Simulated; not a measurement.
W+, configuration [Xe] 4f14 5d4 6s1. Method: scalar-relativistic Kohn-Sham, PBE, spin-unpolarised, spherical densities, point nucleus; computed with a radial shooting solver on a logarithmic mesh with Libxc functionals.

Normalised radial functions P(r) = r R(r), r in bohr:

```
   r/bohr * 4d (the largest magnitude, 1.53, reaches the edge; | marks zero)
 0.003787                             *
 0.006071                             *
 0.009655                             *
  0.01548                             *
  0.02462                             | *
  0.03947                             |   *
  0.06327                             |         *
   0.1006                             |              *
   0.1613                             |           *
   0.2587                    *        |
   0.4114  *                          |
   0.6595         *                   |
    1.049                       *     |
    1.682                             *
    2.696                             *
    4.288                             *
    6.874                             *
    10.93                             *
```

4d: eigenvalue -245.92 eV, 1 radial node at r = 0.219 bohr, <r> = 0.511 bohr, 90 % of the charge inside 0.766 bohr.

Time and hardware: the calculation behind this took 0.18 s (wall time) on one thread (processor not recorded).
